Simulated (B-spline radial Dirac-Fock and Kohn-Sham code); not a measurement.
# Ionisation of each subshell: Cm

System: neutral curium in the configuration [Rn] 5f5 6d3 7s2 (an excited configuration); nuclear rms radius 5.8153 fm (A = 247).

Method: ΔSCF Dirac-Fock with Breit, self-energy and vacuum polarisation, finite nucleus, configuration average. Computed with an atomic code on a B-spline grid. No correlation. Energies are counted from the vacuum level.

All terms are in eV, carry their sign (relaxation lowers the binding energy) and add up to the binding energy; ⟨r⟩ is the mean radius of the orbital in the initial state.

```tsv
subshell	−ε (Koopmans)	relaxation	Gaunt	retardation	QED	binding energy	⟨r⟩ (bohr)
1s	129215.7	-110.53	-617.47	60.03	-298.44	128249.3	0.013
2s	24740.8	-66.85	-76.77	6.06	-50.77	24552.4	0.053
2p1/2	23867.7	-73.04	-129.00	11.87	-5.04	23672.5	0.043
2p3/2	19123.5	-66.04	-79.82	19.49	-6.86	18990.3	0.053
3s	6431.9	-38.82	-15.44	1.24	-11.92	6367.0	0.138
3p1/2	6034.3	-40.55	-25.84	1.91	-1.54	5968.2	0.129
3p3/2	4918.4	-36.69	-15.46	3.99	-1.86	4868.3	0.148
3d3/2	4298.5	-40.60	-11.48	1.14	0.82	4248.4	0.128
3d5/2	4079.4	-39.36	-8.06	1.24	0.28	4033.5	0.134
4s	1738.8	-19.32	-3.59	0.29	-3.20	1713.0	0.298
4p1/2	1555.9	-19.54	-6.14	0.43	-0.33	1530.3	0.296
4p3/2	1255.1	-17.53	-3.27	0.97	-0.43	1234.8	0.332
4d3/2	965.1	-17.91	-1.90	0.15	0.26	945.7	0.328
4d5/2	910.2	-17.33	-1.07	0.19	0.13	892.1	0.338
4f5/2	527.7	-18.36	0.07	-0.11	0.24	509.5	0.324
4f7/2	513.1	-18.05	0.45	-0.10	0.19	495.6	0.330
5s	420.9	-9.00	-0.78	0.05	-0.80	410.4	0.617
5p1/2	345.0	-8.73	-1.32	0.08	-0.05	335.0	0.638
5p3/2	270.3	-7.71	-0.61	0.21	-0.07	262.1	0.713
5d3/2	155.4	-6.99	-0.20	0.01	0.08	148.3	0.787
5d5/2	143.9	-6.70	-0.03	0.01	0.05	137.2	0.813
5f	22.61	-4.54	0.17	-0.03	0.05	18.27	1.136
6s	74.40	-3.15	-0.13	0.01	-0.16	70.96	1.338
6p1/2	48.81	-2.84	-0.21	0.01	0.00	45.78	1.471
6p3/2	34.64	-2.20	-0.07	0.03	0.00	32.39	1.695
6d	7.06	-0.95	0.01	0.00	0.02	6.14	2.691
7s	6.72	-0.33	-0.01	0.00	-0.02	6.36	3.764
```

For the deepest level, K (1s), the Breit terms make up -0.435 % of the binding energy, QED -0.233 % and orbital relaxation -0.086 %.

Spin-orbit splittings: 2p 4682.2 eV, 3p 1099.9 eV, 3d 214.9 eV, 4p 295.5 eV, 4d 53.54 eV, 4f 13.97 eV, 5p 72.89 eV, 5d 11.11 eV.
